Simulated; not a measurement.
Frontier orbitals of CH5FOSSi (`C[Si](O)(F)S`).

```tsv
atom	x (Å)	y (Å)	z (Å)
C1	-0.1650	-1.3053	0.6526
Si2	0.2093	0.3439	-0.0843
O3	-1.0035	1.4337	0.0365
F4	1.4536	0.9667	0.7100
S5	0.6619	0.0881	-2.1379
H6	0.6629	-1.9993	0.4903
H7	-1.0660	-1.7300	0.2060
H8	-0.3236	-1.2124	1.7299
H9	-0.9972	2.0129	0.8008
H10	0.5678	1.4019	-2.4038
```

Total charge 0; spin multiplicity 1. The geometry is a stationary point of PBE0-D4/def2-TZVP. It is one conformer, not always the lowest. Basis def2-TZVPP, the Gaussian-basis code of the program.

```json
{"functional": "PBE", "HOMO (eV)": "-6.43", "LUMO (eV)": "-0.48", "gap (eV)": "5.95"}
{"functional": "revPBE", "HOMO (eV)": "-6.38", "LUMO (eV)": "-0.40", "gap (eV)": "5.98"}
{"functional": "r2SCAN", "HOMO (eV)": "-6.72", "LUMO (eV)": "-0.11", "gap (eV)": "6.61"}
{"functional": "PBE0", "HOMO (eV)": "-7.70", "LUMO (eV)": "0.46", "gap (eV)": "8.16"}
{"functional": "B3LYP", "HOMO (eV)": "-7.43", "LUMO (eV)": "0.15", "gap (eV)": "7.58"}
{"functional": "BHLYP", "HOMO (eV)": "-8.81", "LUMO (eV)": "1.19", "gap (eV)": "10.00"}
{"functional": "ωB97X-V", "HOMO (eV)": "-10.10", "LUMO (eV)": "2.45", "gap (eV)": "12.55"}
{"functional": "ωB97M-V", "HOMO (eV)": "-9.93", "LUMO (eV)": "2.04", "gap (eV)": "11.97"}
{"functional": "HF", "HOMO (eV)": "-10.58", "LUMO (eV)": "3.25", "gap (eV)": "13.83"}
```

A quarter of exact exchange (PBE0) shifts PBE's HOMO by −1.27 eV and its LUMO by +0.94 eV; full exchange at long range (ωB97M-V) shifts them by −3.50 and +2.51 eV. The gap opens from 5.95 to 11.97 eV, since occupied levels lose self-interaction and empty ones feel all the electrons. A positive LUMO is unbound and depends on the basis.

B3LYP here is the variant with VWN-RPA as its local correlation; programs differ in this.

Wall times of runs on this molecule (10 atoms): PBE0-D4/def2-TZVPP single point, 3.1 s; wB97X-V/def2-TZVPP single point, 8 s; B97M-V/def2-TZVPP single point, 9 s; wB97M-V/def2-TZVPP single point, 12 s; PBE0-D4/def2-TZVP relaxation, 33 s; PBE0-D4/def2-TZVP vibrational analysis, 2.2 min. They ran on 4 threads of Arm Neoverse V1. The hosts were shared, and the program was a development build.
